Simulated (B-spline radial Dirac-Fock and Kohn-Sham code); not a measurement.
Levels of muonic ²²⁷Ac

Nucleus: ²²⁷Ac, uniformly charged sphere, rms radius 5.6697 fm (empirical formula).

Input of the calculation (task.json; shells as n, l, electrons):

```json
{"items": [{
  "Z": 89,
  "q": 0,
  "cfg": [[1, 0, 2], [2, 0, 2], [2, 1, 6], [3, 0, 2], [3, 1, 6], [3, 2, 10], [4, 0, 2], [4, 1, 6], [4, 2, 10], [4, 3, 14], [5, 0, 2], [5, 1, 6], [5, 2, 10], [6, 0, 2], [6, 1, 6], [6, 2, 1], [7, 0, 2]],
  "A": 227,
  "rrms": 5.6697,
  "do": "muonic",
  "nuclei": [[227, 227.027751, 5.6697, "empirical formula", "sphere"]]
}]}
```

Command: `python xray2_run.py task.json out`

Method: the Dirac equation of a negative muon with reduced mass in the field of a spherical finite nucleus, with the Uehling potential to all orders; nuclear polarisation, deformation, hyperfine structure, self-energy, higher-order vacuum polarisation, relativistic recoil and electron screening are left out. Computed with an atomic code on a B-spline grid. For strongly deformed nuclei the low levels mix with nuclear rotations, which this model lacks.

```
level  binding (keV)  point nucleus, no QED (keV)  vacuum polarisation (keV)  ⟨r⟩ (fm)
1s1/2          11730                        25300                     72.682       8.0
2s1/2           4105                         6528                     22.083      23.1
2p1/2           5615                         6528                     38.035      14.4
2p3/2           5396                         5723                     35.198      15.1
3s1/2           2035                         2807                      8.803      46.9
3p1/2           2504                         2807                     12.851      35.5
3p3/2           2449                         2567                     12.279      36.3
3d3/2           2572                         2567                     13.164      28.5
3d5/2           2514                         2504                     12.241      29.6
```

Q: By how much does the finite nuclear size lower the 1s binding energy?

A: By 13650 keV, 53.95 % of the point-nucleus value (point value plus vacuum polarisation less the binding energy). The 1s orbit has ⟨r⟩ = 8.0 fm.
